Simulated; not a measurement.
Values are calculated unless marked as measured or tabulated.
The selenium ion Se+, 33 electrons, occupied as [Ar] 3d10 4s2 4p3.

Code: a radial shooting solver on a logarithmic mesh with Libxc functionals. Model: non-relativistic Kohn-Sham, PBE, spin-unpolarised, spherical densities, point nucleus.

Energy parts (eV):
total: -65327.910
kinetic: 65288.902
electron-nucleus: -155903.404
Hartree: 27638.191
exchange-correlation: -2351.598

Orbitals (lengths in bohr, moments of r in powers of bohr; <r^-3> diverges for s and p1/2):
orbital,occ.,eigenvalue (eV),<1/r>,<r^-3>
1s,2,-12311.86,33.50,-
2s,2,-1572.385,7.404,-
2p,6,-1413.002,7.381,1149
3s,2,-216.6620,2.426,-
3p,6,-161.8597,2.311,161.5
3d,10,-64.9289,2.038,20.00
4s,2,-26.2309,0.7424,-
4p,3,-15.4230,0.6133,12.32

The highest occupied level is 4p at -15.423 eV. The density falls to 0.001 e/bohr^3 at r = 3.92 bohr.

Cost: the calculation behind this needed 0.12 s (wall time) on one thread (processor not recorded).
